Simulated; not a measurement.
Two members of one family (Series Cu(acac)L), computed with an electronic-structure code in the gas phase. Binding counts from free atoms in the multiplicity of their measured ground term, without zero-point energy. Names give formal oxidation states. The structures are stationary points that may keep the symmetry of their start.

First: Cu(acac)(SMe2) (singlet, charge 0, PBE-D4/def2-SVP geometry).

| atom | x (Å) | y (Å) | z (Å) |
| --- | --- | --- | --- |
| Cu1 | -0.6640 | 0.5924 | 0.2575 |
| O2 | -0.0637 | -0.9522 | 1.3086 |
| C3 | 1.1600 | -1.3269 | 1.2922 |
| C4 | 1.4745 | -2.5370 | 2.1546 |
| C5 | 2.2148 | -0.7227 | 0.5608 |
| C6 | 2.1203 | 0.4142 | -0.2843 |
| C7 | 3.3772 | 0.9082 | -0.9778 |
| O8 | 1.0611 | 1.0870 | -0.5350 |
| H9 | 2.5351 | -2.8473 | 2.1022 |
| H10 | 1.2136 | -2.3127 | 3.2094 |
| H11 | 0.8295 | -3.3849 | 1.8452 |
| H12 | 3.2094 | -1.1789 | 0.6629 |
| H13 | 4.2762 | 0.3113 | -0.7327 |
| H14 | 3.5566 | 1.9673 | -0.7013 |
| H15 | 3.2193 | 0.8928 | -2.0762 |
| S16 | -2.6264 | 1.4391 | 0.0052 |
| C17 | -3.8021 | 0.0362 | -0.0406 |
| C18 | -2.7449 | 1.9947 | -1.7360 |
| H19 | -3.4968 | -0.7074 | -0.8017 |
| H20 | -4.8294 | 0.4011 | -0.2443 |
| H21 | -3.7624 | -0.4316 | 0.9604 |
| H22 | -2.4801 | 1.1726 | -2.4289 |
| H23 | -3.7656 | 2.3701 | -1.9508 |
| H24 | -2.0125 | 2.8146 | -1.8492 |

| level | HOMO (eV) | LUMO (eV) | gap (eV) | binding per atom (eV) |
| --- | --- | --- | --- | --- |
| PBE-D4/def2-SVP | -3.86 | -1.28 | 2.58 | 4.38 |
| revPBE-D4/def2-TZVP | -4.10 | -1.47 | 2.63 | 4.20 |
| r2SCAN-D4/def2-TZVP | -4.29 | -1.39 | 2.89 | 4.22 |
| PBE0-D4/def2-SVP | -5.31 | -0.36 | 4.96 | 4.27 |
| PBE0-D4/def2-TZVP | -5.60 | -0.61 | 4.99 | 4.21 |

Metal–donor distances: 2 × O 1.96 Å, 1 × S 2.15 Å.

Second: Cu(acac)(C2Me2) (singlet, charge 0, PBE-D4/def2-SVP geometry).

```xyz
25

Cu   -0.589   -0.580   -0.040
O     1.277   -0.696    0.506
C     2.039    0.333    0.499
C     3.472    0.098    0.941
C     1.668    1.645    0.113
C     0.390    2.062   -0.334
C     0.205    3.526   -0.696
O    -0.645    1.320   -0.464
H     4.173    0.262    0.096
H     3.765    0.804    1.746
H     3.583   -0.941    1.303
H     2.450    2.416    0.167
H     0.342    4.169    0.198
H    -0.813    3.682   -1.097
H     0.952    3.850   -1.448
C    -2.324   -1.448   -0.332
C    -3.572   -0.820   -0.796
C    -1.495   -2.317    0.077
C    -0.914   -3.602    0.496
H    -3.420   -0.298   -1.763
H    -4.377   -1.573   -0.925
H    -3.922   -0.054   -0.074
H    -1.684   -4.400    0.525
H    -0.452   -3.522    1.501
H    -0.109   -3.918   -0.198
```

Problem. Estimate how these quantities change from the first to the second (second minus first).

Solution. 
| level | Δ HOMO (eV) | Δ LUMO (eV) | Δ gap (eV) | Δ binding per atom (eV) |
| --- | --- | --- | --- | --- |
| PBE-D4/def2-SVP | -0.91 | -0.16 | 0.76 | 0.29 |
| revPBE-D4/def2-TZVP | -0.74 | -0.08 | 0.66 | 0.26 |
| r2SCAN-D4/def2-TZVP | -0.79 | -0.09 | 0.70 | 0.25 |
| PBE0-D4/def2-SVP | -0.63 | -0.15 | 0.48 | 0.28 |
| PBE0-D4/def2-TZVP | -0.47 | -0.08 | 0.39 | 0.26 |

Metal–donor distances: 2 × O 1.95 Å, 2 × C 1.96 Å.

Timing: 22 timed runs behind this (inputs of 24 to 25 atoms) took 2.3 to 16 s of wall time each (median 7.8 s), on 2 to 4 threads of AMD EPYC 7R13 or AMD EPYC 9R45, plus one NVIDIA H100 GPU for 10 of the runs. Of these: revPBE-D4/def2-TZVP single point (2 runs), 3.8 to 4.6 s each on 2 to 4 threads, plus one NVIDIA H100 GPU for one of the runs; r2SCAN-D4/def2-TZVP single point (3 runs), 5.5 to 10 s each on 2 to 4 threads, plus one NVIDIA H100 GPU for 2 of the runs; PBE0-D4/def2-TZVP single point (5 runs), 4.1 to 16 s each on 2 to 4 threads, plus one NVIDIA H100 GPU for 4 of the runs; PBE-D4/def2-SVP relaxation (2 runs), 14 to 15 s each on 2 to 4 threads, plus one NVIDIA H100 GPU for one of the runs. Each time covers all that its run computed. The hosts and some GPUs were shared, so the times are rough. The program was a development build.
